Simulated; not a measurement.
Reactions of CH$_{5}$BOS (`CSBO`).

Calculated with an electronic-structure code (gas phase, PBE0-D4/def2-TZVP geometries, no zero-point term in ΔE). CCSD(T)/CBS is the MP2 limit (def2-TZVPP, def2-QZVPP) plus CCSD(T) − MP2 in def2-TZVPP, frozen cores. This one scheme is used for every species. Double bonds are as drawn, so ΔE can hold a change between cis and trans. Functionals use def2-TZVPP. B3LYP here is the variant with VWN-RPA as its local correlation; programs differ in this. def2 core potentials past Kr. For Ge, Sn, Te outer-core shells are correlated without core-valence functions, which leaves a few kJ/mol of doubt a bond. Scalar relativity is left out up to krypton. Each species was taken in one conformer, which may not be the lowest.

```tsv
reaction	B3LYP-D4 (kcal/mol)	PBE0-D4 (kcal/mol)	PBE-D4 (kcal/mol)	CCSD/CBS(def2) (kcal/mol)
`CSBO` + `FC[SiH](F)Cl` → `CSB(O)CF` + `F[SiH2]Cl`	-1.6	-1.8	-1.3	-2.0
`CSBO` + `CC(C)C(C)S` → `CSBS` + `CC(C)C(C)O`	14.8	13.9	13.4	15.5
`CSBO` + `[SiH3]/N=C/Cl` → `CSBCl` + `O/C=N/[SiH3]`	-1.4	-3.3	-2.6	-1.8
`CSBO` + `CB[SiH2]S` → `CBBO` + `CS[SiH2]S`	5.1	5.8	6.0	5.0
`CSBO` + `OB(O)CF` → `CSB(O)F` + `CB(O)O`	-57.6	-57.9	-56.4	-59.4
`CSBO` + `[OH][Sn][Cl]` → `C[O][Sn][Cl]` + `OBS`	6.1	7.7	7.4	7.8
`CSBO` + `C/C(F)=C(/C)F` → `CSB(C)O` + `C/C(F)=C\F`	-5.8	-5.8	-5.7	-6.0
`CSBO` + `[OH][SnH3]` → `OB[O][SnH3]` + CH₃SH	-19.5	-17.5	-16.3	-20.1
`CSBO` + `C/C=[N]\[GeH3]` → `OB/C=[N]/[GeH3]` + `CSC`	20.7	22.1	22.0	20.2
`CSBO` + `[GeH3][TeH]` → `CSB[TeH]` + `[OH][GeH3]`	24.8	24.8	23.7	23.8
```

(1) Give the CCSD(T)/CBS values in the same order. (Estimate.)

Largest T1 diagnostic: 0.017, for `C[O][Sn][Cl]`.

## Answers

(1) The calculation gave: -1.9, 15.5, -1.8, 5.2, -59.2, 7.9, -6.0, -19.3, 20.5, 22.9 kcal/mol.

Wall-clock times of runs on species here (4 to 18 atoms): PBE-D4/def2-TZVPP single point (31 runs), 0.4 to 11 s each on 2 to 4 threads, plus one NVIDIA H100 GPU for 2 of the runs; PBE0-D4/def2-TZVP vibrational analysis (24 runs), 7.5 s to 3.9 min each on 2 to 4 threads. They ran on various AMD EPYC, Arm Neoverse and Intel Xeon processors (where recorded). Some hosts and some GPUs were shared with other jobs. The program was a development build.
